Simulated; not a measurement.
F VIII, 2 electrons, occupied as [He].

Calculated with a radial shooting solver on a logarithmic mesh with Libxc functionals: non-relativistic Kohn-Sham, SCAN, spin-polarised, spherical densities, point nucleus; meta-GGA in the generalised Kohn-Sham scheme.

Energy parts (eV):
total: -2055.394
kinetic: 2054.252
electron-nucleus: -4255.225
Hartree: 293.801
exchange-correlation: -148.222

Orbitals (lengths in bohr, moments of r in powers of bohr; <r^-3> diverges for s and p1/2):
| orbital | occ. | eigenvalue (eV) | <r^-3> |
|---|---|---|---|
| 1s | 2 | -905.7213 | - |

The highest occupied level is 1s at -905.72 eV. For comparison, the ionisation energy in NIST's Atomic Spectra Database is 953.90 eV (theoretical). In exact Kohn-Sham theory the highest level is minus the ionisation energy, but local and semilocal functionals leave it too shallow, through self-interaction and a potential that decays too fast; potentials with the right tail come closer. The density falls to 0.001 e/bohr^3 at r = 0.76 bohr. Summed over all electrons, <r^2> = 0.08143 bohr^2, which gives a Langevin (diamagnetic) susceptibility term of -0.0645 x 10^-6 cm^3/mol. The electron density at the nucleus is 431.8 e/bohr^3.

Cost: the calculation behind this needed 0.04 s (wall time) on one thread (processor not recorded).
